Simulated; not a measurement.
Born–Oppenheimer molecular dynamics of Cl2GaH3 (6 atoms, charge 0, multiplicity 1). It starts at the highest image of a converged band, a first-order saddle point between two minima.

The calculation used RKS LDA/def2-SVP.

```json
{
 "ensemble": "NVE (velocity Verlet)",
 "time step": "0.5 fs",
 "steps asked": "200",
 "starting velocities drawn for": "100 K",
 "seed": "6407"
}
```

First frame:

```xyz
6
Properties=species:S:1:pos:R:3
Ga -0.020 -0.404 -0.110
Cl -0.128 0.058 2.311
H 1.359 0.066 -0.633
Cl -1.887 0.187 -0.941
H -0.160 -1.908 0.594
H -0.186 -1.253 1.617
```

(1) What does the run give?

(2) What happens to the structure?

(3) How do temperature and energy run in time?

Results:

(1) The run went to its last step.

```yaml
steps_done: 200
time_covered: 100 fs
mean_temperature_over_the_second_half: 157 K
spread_of_the_potential_energy_over_the_second_half: 1.7 meV per atom
mean_potential_energy_of_the_second_half_above_the_start: -4.9 meV per atom
```

The conserved energy stayed within 0.041 meV per atom of its start (net change 0.0027 meV per atom), so the integration is sound. The kinetic energy rose, since the run started high on the potential surface and went downhill. A run of 0.1 ps of so small a system gives no equilibrium averages. The orbitals stay closed-shell, which can raise the energy where a bond breaks towards radicals; this wasn't checked here.

(2) Between its relaxed ends the band would form Ga1–H5, Cl2–H6 and break H5–H6. These pairs go: Ga1–H5 1.67 → 1.59 Å, Cl2–H6 1.49 → 1.28 Å, H5–H6 1.21 → 3.17 Å. In the last frame they stand as after the step (other bonds may differ from the relaxed reactants and products). It ends as one piece, Cl2GaH3. Pairs count as bonded within 1.25 times the sum of covalent radii (0.12 Å more for H–H). Another seed would give other details.

(3) 
| time (fs) | T (K) | potential energy less start (eV) | conserved less start (meV/atom) |
| --- | --- | --- | --- |
| 0 | 100 | 0.000 | 0.00 |
| 8 | 49 | 0.026 | 0.01 |
| 16 | 47 | 0.027 | 0.01 |
| 24 | 63 | 0.019 | 0.01 |
| 32 | 109 | -0.004 | 0.01 |
| 40 | 110 | -0.005 | 0.01 |
| 48 | 117 | -0.009 | 0.02 |
| 56 | 172 | -0.037 | -0.01 |
| 64 | 175 | -0.039 | -0.02 |
| 72 | 138 | -0.019 | 0.03 |
| 80 | 184 | -0.043 | -0.02 |
| 88 | 171 | -0.037 | -0.01 |
| 96 | 110 | -0.005 | 0.03 |

Time of the run: 5 min on 1 thread of Arm Neoverse V1, on a shared host, peak memory 0.11 GiB.
